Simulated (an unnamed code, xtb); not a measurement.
C2H8BeSi: 8 structures ranked

8 gas-phase structures of C2H8BeSi, found in a search over its isomers (lower ones may exist). Each was relaxed with GFN2-xTB:

A. `[CH3][Be][SiH2]C`, a singlet
B. `[BeH][C@H](C)[SiH3]`, a singlet
C. a singlet given by its coordinates
D. `[BeH][SiH2]CC`, a singlet
E. `[BeH][CH2][SiH2]C`, a singlet
F. `[BeH][SiH](C)C`, a singlet
G. `C[CH2][Be][SiH3]`, a singlet
H. `[CH3][Be][CH2][SiH3]`, a singlet

C (Å):

```yaml
atoms:
  - { symbol: C, position_ang: [-0.5502, 0.0115, -0.4869] }
  - { symbol: C, position_ang: [0.7016, 0.5321, 0.2538] }
  - { symbol: Be, position_ang: [-1.3377, 0.7933, 0.7844] }
  - { symbol: Si, position_ang: [2.3054, -0.0247, -0.6068] }
  - { symbol: H, position_ang: [-1.8514, 1.3850, 1.7934] }
  - { symbol: H, position_ang: [-0.5247, 0.3773, -1.5134] }
  - { symbol: H, position_ang: [-0.4803, -1.0738, -0.5683] }
  - { symbol: H, position_ang: [0.6929, 1.6241, 0.3078] }
  - { symbol: H, position_ang: [0.7186, 0.1744, 1.2872] }
  - { symbol: H, position_ang: [2.2891, 0.4955, -1.9750] }
  - { symbol: H, position_ang: [3.4711, 0.4904, 0.1147] }
  - { symbol: H, position_ang: [2.3266, -1.4885, -0.6202] }
```

Close contacts (Å): C1–C2 1.54, C1–Be3 1.69, C2–Be3 2.12, C2–Si4 1.90, C1–H6 1.09, C1–H7 1.09, C2–H8 1.09, C2–H9 1.09, Be3–H5 1.28, Si4–H10 1.46, Si4–H11 1.46, Si4–H12 1.46.

Q: Estimate their order in r2SCAN-D4/def2-SVP//GFN2-xTB energy at these geometries, lowest first.

A: Calculated order at r2SCAN-D4/def2-SVP//GFN2-xTB: H (0.0), E (4.1), A (9.4), F (16.8), G (21.0), B (22.1), C (27.7), D (28.0) kcal/mol. Less than 1 kcal/mol parts C and D, so the order within that pair means little.

Energies above the lowest of each column, in kcal/mol; the last columns are at r2SCAN-D4/def2-SVP geometries and were run for some of them only (a dash: not run or not comparable):

| structure | GFN2-xTB | HF/STO-3G | r2SCAN-D4/def2-SVP//GFN2-xTB | r2SCAN-D4/def2-SVP | CCSD(T)/def2-SVP + ΔMP2/def2-TZVPP |
| --- | --- | --- | --- | --- | --- |
| H | 24.9 | 1.5 | 0.0 | 0.0 | 0.0 |
| E | 1.5 | 0.0 | 4.1 | 3.2 | 2.2 |
| A | 27.7 | 0.5 | 9.4 | 7.2 | 7.2 |
| F | 5.1 | 2.6 | 16.8 | 12.6 | – |
| G | 27.4 | 12.1 | 21.0 | – | – |
| B | 1.9 | 19.8 | 22.1 | – | – |
| C | 0.0 | 25.8 | 27.7 | – | – |
| D | 0.6 | 18.3 | 28.0 | – | – |

CCSD(T)/def2-SVP + ΔMP2/def2-TZVPP puts H lowest of those it was run on; GFN2-xTB picks C, HF/STO-3G picks E. Flexible structures stand in one conformer each, not always the lowest. A keeps a small imaginary mode. Frequencies (r2SCAN-D4/def2-SVP) were run for A, E, H alone. ΔMP2 is the change of the MP2 energy from the smaller to the larger basis.

Over these structures GFN2-xTB departs from r2SCAN-D4/def2-SVP//GFN2-xTB by 16.7 kcal/mol on average once a common shift is removed. The r2SCAN-D4/def2-SVP//GFN2-xTB energy: about 1.8 s on a shared host (unnamed code, xtb 6.7.1).

Hardware for the timed runs behind this: 2 threads of Arm Neoverse V1. The machines were shared with other jobs. The unnamed code was a development build.
